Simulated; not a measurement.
Db, configuration [Rn] 5f14 6d3 7s2. Method: scalar-relativistic Kohn-Sham, PBEsol, spin-polarised, spherical densities, finite nucleus; open shells are filled with parallel spins first (spin-orbit coupling, left out, can overturn this in heavy ions); Fermi nuclear charge, rms radius 5.96 fm (estimated from 0.836 A^(1/3) + 0.57 fm); hard spherical wall at 7 bohr; computed with a radial shooting solver on a logarithmic mesh with Libxc functionals.

Radial electron density D(r) = 4 pi r^2 rho(r):

r (bohr)   D(r) (e/bohr)   spin D(r)
0.0006477          28.03  -0.0000128
0.0008778          39.77  -0.0000182
0.00119            55.28  -0.0000257
0.001612           74.86  -0.0000359
0.002185           97.96  -0.0000507
0.002961           122.6  -0.0000747
0.004014           144.5   -0.000119
0.005483           158.2   -0.000213
0.007431           158.0   -0.000405
0.01007            146.1   -0.000753
0.01365            136.7    -0.00119
0.0185             150.2    -0.00103
0.02507            188.8     0.00202
0.03398            215.2      0.0126
0.04605            193.9      0.0343
0.06241            170.5      0.0560
0.08458            200.9      0.0444
0.1146             201.1    -0.00574
0.1553             145.2    0.000600
0.2105             155.6      0.0797
0.2853             139.9      0.0336
0.3867             71.40      0.0317
0.5241             61.60       0.193
0.716              49.93     -0.0132
0.9704             28.33      0.0666
1.315              14.92       0.920
1.782              6.454        1.48
2.416              2.829        1.21
3.274              1.392       0.614
4.437             0.4581       0.176
6.013            0.04409      0.0155

D(r) has 5 maxima, at r = 0.00633, 0.0345, 0.0993, 0.235, 0.541 bohr, and minima at 0.0138, 0.0614, 0.171, 0.465 bohr, inside which lie 1.79, 10.65, 30.31, 63.03 electrons.

The run behind this took 0.36 s on one thread (processor not recorded).
